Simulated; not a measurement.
Reaction (redistribution): `CBP` + `CB1C[SiH2]1` → `PB1C[SiH2]1` + `CBC`

Program: an electronic-structure code. Geometries: PBE0-D4/def2-TZVP. ΔE: electronic, gas phase. CCSD(T)/CBS is the MP2 limit (def2-TZVPP, def2-QZVPP) plus CCSD(T) − MP2 in def2-TZVPP, frozen cores. DFT in def2-TZVPP. One conformer a species, not always the lowest.

**Question.** Is it downhill or uphill in electronic energy at CCSD(T)/CBS, and by how much? (Estimate.)

**Answer.** Computed: Downhill: ΔE = -0.03 eV.

**Question.** What do these levels give: r2SCAN0-D4, PBE, r2SCAN, RPA@PBE/def2-TZVPP, CCSD/def2-SVP, MP2/def2-TZVPP? (Estimate.)

**Answer.** The program gave: r2SCAN0-D4 -0.05, PBE -0.02, r2SCAN -0.04, RPA@PBE/def2-TZVPP -0.02, CCSD/def2-SVP -0.05, MP2/def2-TZVPP -0.04 eV.

**Question.** What do rigid-rotor, harmonic-oscillator terms from PBE0-D4/def2-TZVP frequencies (298.15 K, 1 bar) make of the CCSD(T)/CBS value? (Best estimate.)

**Answer.** Computed: ΔZPE = -0.01 eV, ΔH = -0.04 eV, ΔS = -5 J/(mol·K), ΔG = -0.02 eV.

Largest T1 diagnostic among the species: 0.017.

From BLYP to BHLYP (50 % exact exchange), in def2-TZVPP and without D4, ΔE moves by −0.04 eV. In def2-TZVPP, CCSD(T) changes the Hartree–Fock value by +0.05 eV (the triples alone add +0.01 eV) and MP2 changes it by +0.04 eV.

Wall-clock times of runs on species here (9 to 11 atoms): CCSD(T)/def2-SVP single point (4 runs), 1.4 to 7 s each; PBE0-D4/def2-TZVP vibrational analysis (4 runs), 62 s to 4.9 min each. They ran on 2 threads of various Arm Neoverse and Intel Xeon processors (where recorded). Some hosts were shared with other jobs. The program was a development build.
